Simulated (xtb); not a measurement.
trichloroethylene (C₂HCl₃), singlet, at a GFN2-xTB geometry; GFN2-xTB with ALPB(water) (xtb).

A correct input:

Here is a job for xtb.
```
$ xtb mol.xyz --gfn 2 --chrg 0 --uhf 0 --alpb water --json

# file mol.xyz
6

Cl     2.16430428     0.65063115    -0.02488394
C      0.96868077    -0.56892736    -0.03455329
C     -0.33236363    -0.29237070    -0.00141803
Cl    -0.96728152     1.29724732     0.05435331
Cl    -1.50022928    -1.55086072    -0.01269355
H      1.33660808    -1.58151327    -0.06936094
```

It converges to -18.41423 Eh.

Edit:
```diff
-$ xtb mol.xyz --gfn 2 --chrg 0 --uhf 0 --alpb water --json
+$ xtb mol.xyz --gfn 2 --chrg 0 --uhf 0 --alpb water --solvent --json
```

**Question.** What does the program do after this edit?

**Answer.** An option is misspelt. The program ignores the option; the run is otherwise unchanged.

Edit:
```diff
-Cl    -0.96728152     1.29724732     0.05435331
+Cl   -0.96728152    1.29724732
```

**Question.** Predict the outcome of the edited job.

**Answer.** The z coordinate of atom 4 was lost. The program stops before any SCF cycle: `-1- Error: Could not parse coordinates from xyz file`.

Edit:
```diff
-Cl     2.16430428     0.65063115    -0.02488394
-C      0.96868077    -0.56892736    -0.03455329
-C     -0.33236363    -0.29237070    -0.00141803
-Cl    -0.96728152     1.29724732     0.05435331
-Cl    -1.50022928    -1.55086072    -0.01269355
-H      1.33660808    -1.58151327    -0.06936094
+Cl    4.08994234    1.22951468   -0.04702383
+C     1.83054136   -1.07511690   -0.06529625
+C    -0.62807623   -0.55250055   -0.00267969
+Cl   -1.82789716    2.45144215    0.10271287
+Cl   -2.83502246   -2.93070202   -0.02398733
+H     2.52582321   -2.98862694   -0.13107318
```

**Question.** What does the program do after this edit?

**Answer.** Coordinates in bohr were typed where the program reads ångström. The run ends without an error, but with the wrong result: -17.62368 Eh against -18.41423 Eh for the correct input (496.1 kcal/mol). Signs: gap 0.07 eV in place of 4.03 eV; gradient norm 0.073 Eh/bohr in place of 0.006 Eh/bohr.

Edit:
```diff
-Cl    -0.96728152     1.29724732     0.05435331
+CI   -0.96728152    1.29724732    0.05435331
```

**Question.** What does the program do after this edit?

**Answer.** The element symbol of atom 4 was typed as CI. The program stops before any SCF cycle: `-1- Error: Cannot map symbol to atomic number`.
